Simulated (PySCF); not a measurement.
Delta-SCF ions had no search for a lower state. Excitations are Tamm–Dancoff values on a coarser integration grid. The basis has no diffuse functions, so Rydberg states are missing or too high.

C6H18GaN3, SMILES `C[N](C)[Ga]([N](C)C)[N](C)C` (charge 0, multiplicity 1)

Level of theory: PySCF with PBE0-D3(BJ)/def2-TZVP // PBE0-D3(BJ)/def2-SVP.

```
Quantity                                                       Value
-------------------------------------------  -----------------------
HOMO                                                        -5.78 eV
dipole moment                                              0.002 e·Å
HOMO–LUMO gap                                                6.19 eV
LUMO                                                         0.41 eV
S1 excitation (TDA)                                          4.85 eV
S1 oscillator strength                                         0.000
brightest of the four lowest singlets (TDA)                  5.38 eV
T1 excitation (TDA)                                          4.57 eV
S1–T1 gap (TDA)                                              0.28 eV
vertical ionisation energy (Delta-SCF)                       7.28 eV
total energy                                           -2328.0219 Ha
cost                                         roughly 29 core-minutes
```

```xyz
28

C     -2.5168    -1.3630     0.2705
N     -1.1383    -1.4253    -0.1285
C     -0.7354    -2.7104    -0.6278
Ga     0.0005     0.0001    -0.0021
N     -0.6574     1.7048    -0.0762
C     -1.8763     2.0468    -0.7548
C     -0.0048     2.8235     0.5452
N      1.7970    -0.2794     0.1951
C      2.3429    -1.4598     0.8051
C      2.7906     0.6629    -0.2388
H     -3.2106    -1.5712    -0.5710
H     -2.7684    -0.3679     0.6675
H     -2.7527    -2.1013     1.0651
H     -0.8444    -3.5133     0.1314
H      0.3179    -2.6979    -0.9462
H     -1.3389    -3.0212    -1.5059
H     -1.7098     2.8042    -1.5488
H     -2.6392     2.4705    -0.0681
H     -2.3209     1.1633    -1.2374
H      0.9082     2.5059     1.0712
H      0.2877     3.6038    -0.1886
H     -0.6568     3.3212     1.2932
H      2.9627    -1.2189     1.6939
H      2.9937    -2.0322     0.1111
H      1.5429    -2.1365     1.1415
H      3.4102     1.0421     0.6009
H      3.4925     0.2157    -0.9732
H      2.3241     1.5333    -0.7244
```
